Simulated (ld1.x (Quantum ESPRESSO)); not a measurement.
# Transferability test, PAW potential for copper (Cu)

Cu (Z = 29), PAW, made with ld1.x (Quantum ESPRESSO) 7.5 (PBE, scalar-relativistic). Core [Ne], reference 3s2 3p6 3d10 4s1 4p0. Waves: 3s (bound): rcut 0.95, rcutus 1.10 bohr; 4s (bound): rcut 0.95, rcutus 1.10 bohr; 3p (bound): rcut 1.10, rcutus 1.35 bohr; 4p (bound, empty): rcut 1.10, rcutus 1.35 bohr; 3d (bound): rcut 1.35, rcutus 1.50 bohr; 3d channel at 0.35 Ry: rcut 1.35, rcutus 1.50 bohr. Local part: all-electron potential smoothed inside 1.00 bohr (lloc = -1). Core correction: Bessel-smoothed model core inside 1.00 bohr. Augmentation charge: BESSEL, radius 0.75 bohr.

Energies are relative to the spin-unpolarised reference configuration 3s2 3p6 3d10 4s1 4p0; without spin polarisation the order of configurations can differ from experiment. The frozen-core shift is the all-electron ΔE with the core orbitals held at their reference shape minus the fully relaxed ΔE.

Its overlap operator is not positive definite in a basis up to 400 Ry (lowest eigenvalue p -53.75), so the file is unfit for use: the generalised eigenproblem breaks down once the basis is large enough, and its test numbers describe a broken file.

```tsv
valence configuration	charge	ΔE all-electron (eV)	error AE − PS (meV)	frozen-core shift (meV)
3s2 3p6 3d10 4s0 4p0	+1	8.148	-1.3	+1.6
3s2 3p6 3d9 4s0 4p0	+2	29.480	-1.9	-0.4
3s2 3p6 3d8 4s0 4p0	+3	68.500	-7.1	-3.6
3s1 3p6 3d10 4s1 4p0	+1	122.233	-338	+23
3s2 3p6 3d9 4s1 4p0	+1	11.578	-0.7	-2.2
3s2 3p6 3d7 4s0 4p0	+4	128.209	-68	-7.7
3s2 3p6 3d10 4s0.5 4p0	+0.5	3.162	-0.5	+0.7
```

Levels in the configuration 3s2 3p6 3d7 4s0 4p0:

```json
{"level": "3s", "all-electron (eV)": "-183.793", "pseudo (eV)": "-183.575"}
{"level": "3p", "all-electron (eV)": "-140.639", "pseudo (eV)": "-140.571"}
{"level": "3d", "all-electron (eV)": "-70.937", "pseudo (eV)": "-71.097"}
```

These tests converged, but a pseudo level misses the all-electron one widely, so the file describes the atom poorly there or has found another state: 3s2 3p6 3d8 4s0 4p0: empty 4p by 5.2 eV (a node warning on the way); 3s2 3p6 3d7 4s0 4p0: empty 4p by 11.5 eV. A variational frozen-core shift is positive and of second order in the change. This column holds negative values, so the frozen-core run of ld1.x carries numerical noise or an error of first order here, and the column gives no more than the rough size of the effect.

The ghost test of this file was not conclusive.

Run time: the calculation behind this needed 4.1 s on one thread (processor not recorded).
